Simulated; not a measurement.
Reactions of ClH$_{5}$OSSi$_{2}$, SMILES `O[SiH2]S[SiH2]Cl`.

Program: an electronic-structure code. Geometries: PBE0-D4/def2-TZVP. ΔE: electronic, gas phase. CBS: MP2 limit from def2 TZ/QZ plus the TZ coupled-cluster correction, frozen cores. This one scheme is used for every species. DFT in def2-TZVPP. Each species was taken in one conformer, which may not be the lowest.

| reaction | CCSD(T)/CBS(def2) (kJ/mol) |
| --- | --- |
| `O[SiH2]S[SiH2]Cl` + `BN[SiH2][SiH3]` → `BN([SiH2][SiH3])[SiH2]Cl` + `O[SiH2]S` | 11 |
| `O[SiH2]S[SiH2]Cl` + `CNC(C)C` → `CC(C)N(C)[SiH2]Cl` + `O[SiH2]S` | 2 |
| `O[SiH2]S[SiH2]Cl` + `O[SiH](F)S` → `O[SiH](F)S[SiH2]Cl` + `O[SiH2]S` | 2 |
| `O[SiH2]S[SiH2]Cl` + `[CH3][AlH][OH]` → `[CH3][AlH][O][SiH2]O` + `S[SiH2]Cl` | -56 |
| `O[SiH2]S[SiH2]Cl` + `CN[SiH3]` → `CN([SiH3])[SiH2]Cl` + `O[SiH2]S` | ? |
| `O[SiH2]S[SiH2]Cl` + dimethylamine → `CN(C)[SiH2]O` + `S[SiH2]Cl` | 10 |
| `O[SiH2]S[SiH2]Cl` + `BN[SiH3]` → `BN([SiH3])[SiH2]Cl` + `O[SiH2]S` | ? |
| `O[SiH2]S[SiH2]Cl` + `O[SiH2]O` → `O[SiH2]O[SiH2]Cl` + `O[SiH2]S` | -52 |
| `O[SiH2]S[SiH2]Cl` + `C[SiH](O)F` → `C[SiH](F)O[SiH2]O` + `S[SiH2]Cl` | -55 |
| `O[SiH2]S[SiH2]Cl` + `F[SiH2]Cl` → `O[SiH2][SiH](F)Cl` + `S[SiH2]Cl` | ? |

(1) Fill in the missing values. (Estimate.)

Largest T1 diagnostic: 0.013, for `BN[SiH2][SiH3]`.

## Answers

(1) Computed: `O[SiH2]S[SiH2]Cl` + `CN[SiH3]` → `CN([SiH3])[SiH2]Cl` + `O[SiH2]S`: -6.6 kJ/mol; `O[SiH2]S[SiH2]Cl` + `BN[SiH3]` → `BN([SiH3])[SiH2]Cl` + `O[SiH2]S`: +14.5 kJ/mol; `O[SiH2]S[SiH2]Cl` + `F[SiH2]Cl` → `O[SiH2][SiH](F)Cl` + `S[SiH2]Cl`: +92.4 kJ/mol.

Wall-clock times of runs on species here (5 to 19 atoms): PBE0-D4/def2-TZVPP single point (23 runs), 0.9 to 6.5 s each on 2 to 4 threads, plus one NVIDIA H100 GPU for 4 of the runs; PBE0-D4/def2-TZVP vibrational analysis (17 runs), 21 s to 4 min each on 2 to 4 threads. They ran on various AMD EPYC and Arm Neoverse processors (where recorded). Some hosts and some GPUs were shared, and the program was a development build.
